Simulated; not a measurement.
[closo-2-(CN)B5H4]2- (CH4B5N²⁻), relaxed as a singlet with RKS PBE0-D4/def2-SVPD, starting from the GFN2-xTB geometry. Force threshold 0.02 eV/Å.

A multiply charged anion in the gas phase is held together partly by the finite basis. The highest occupied level of the charge -2 singlet lies above zero (up to 3.40 eV). The electron is either unbound and held by the finite basis, or the level is raised by self-interaction error. Another isomer (singlet) lies 0.14 eV lower at PBE0-D4/def2-TZVPD; other spin states weren't run for this one.

Start:

```xyz
11

B    -0.4154   -0.4051    0.4108
B    -0.2282    0.9702   -0.8074
B     0.0853   -0.5948   -1.1611
B     0.3636    1.0315    0.7165
B     1.2640    0.0374   -0.2174
C    -1.2769   -1.2412    1.2651
N    -1.9717   -1.9175    1.9534
H    -0.7548    1.8779   -1.5147
H    -0.0660   -1.4328   -2.0999
H     0.4885    1.8434    1.6819
H     2.5116   -0.1688   -0.2272
```

(1) Estimate the energy that the relaxation releases and the steps that it takes.

(2) Does the start keep its bonding and symmetry?

(3) Predict the relaxed structure.

Answers

(1) 27.4 kJ/mol, in 4 steps; 8.5 s on 4 threads of Arm Neoverse V2 on a shared host. No frequencies were taken in this run, so the end may be a saddle point.

(2) By distances, no bond broke or formed. The bond that changes most is B1–C6, from 1.47 to 1.54 Å (atoms count from 1). Point group C2v at the start, C2v at the end, both within 0.05 Å.

(3) 
Cartesian coordinates in Å:
```
B -0.387 -0.377 0.383
B -0.213 0.968 -0.807
B 0.080 -0.636 -1.213
B 0.372 1.076 0.764
B 1.257 0.048 -0.227
C -1.285 -1.250 1.273
N -1.971 -1.917 1.953
H -0.726 1.846 -1.492
H -0.076 -1.450 -2.103
H 0.482 1.845 1.701
H 2.466 -0.154 -0.233
```
Bond lengths: 9 × B–B 1.68 to 1.83 Å; 1 × C–N 1.17 Å; 1 × B–C 1.54 Å; 4 × B–H 1.22 to 1.23 Å.
